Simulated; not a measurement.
An input meant for the cluster Ga₂S₃ (charge 0, singlet; atoms displaced at random, 0.03 Å in each coordinate).

```yaml
crystal:
  periodic: [false, false, false]
  atoms:
    - {symbol: Ga, position_ang: [0.099538, -0.986532, -0.011597]}
    - {symbol: Ga, position_ang: [0.146033, 1.183390, 0.045119]}
    - {symbol: S, position_ang: [-0.696795, 2.251619, 0.094322]}
    - {symbol: S, position_ang: [0.979096, -0.017959, 0.025013]}
    - {symbol: S, position_ang: [-0.686047, -2.227901, -0.127889]}
basis:
  gaussian: {orbitals: x2c-TZVPPall}
hamiltonian: {xc: {name: B3LYP}}
scf: {omitted_lower_state_checks: [starts]}
output: {forces: true}
```

```sh
$ dft run in.yaml --threads 4 --pin off --events-out ev --progress --plain --max-ram 8704MiB
```

It prints (some lines left out):

```
Functional definition: B3LYP
1712 factors; their error is unknown
mean field evaluation 1: about -138325.2289 eV, gradient 7.5e1 eV
mean field evaluation 2: about -138323.2570 eV, gradient 9.2e1 eV
mean field evaluation 4: about -138332.1474 eV, gradient 2.5e0 eV
mean field evaluation 8: about -138332.4972 eV, gradient 2.1e-1 eV
mean field evaluation 16: about -138332.4972 eV, gradient 1.2e-5 eV
mean field -138332.49718578 eV, -5083.6255064431 hartree, gradient 1.2e-5 eV, S^2 0.000000; 0 other end points of the search recorded, 0 dependent functions left out
reference -138332.49740900 eV, -5083.6255146462 hartree; 55, 55 occupied and 167, 167 virtual orbitals, 1712 factors
Total energy: -138332.49740900 eV, -5083.6255146462 hartree
Relativity: scalar
Atom 0 at     0.099538    -0.986532    -0.011597 Å, force   -38.744133   -35.654879     0.904543 eV/Å
Atom 1 at     0.146033     1.183390     0.045119 Å, force    18.330467   -12.806918    -1.879295 eV/Å
Atom 2 at    -0.696795     2.251619     0.094322 Å, force   -50.368892    64.098427     2.866906 eV/Å
Atom 3 at     0.979096    -0.017959     0.025013 Å, force    99.355673    28.665317     2.131220 eV/Å
Atom 4 at    -0.686047    -2.227901    -0.127889 Å, force   -28.573114   -44.301948    -4.023374 eV/Å
Dipole moment:     0.595568     0.110599     0.025706 e Å
Checks for a lower state left out: starts
```

In this input the geometry is squeezed to about two thirds of its size. The calculation finished and met its thresholds. The result belongs to that input, not to the species as meant.

DK, ANO-RCC and x2c sets are all-electron and run with scalar relativity unless a key says otherwise. B3LYP takes the VWN-RPA correlation.

Time and hardware: the calculation behind this (5 atoms in its input) took 7.5 s on 4 threads of Intel Xeon Platinum 8375C. The host was shared with other jobs. The program was a development build.
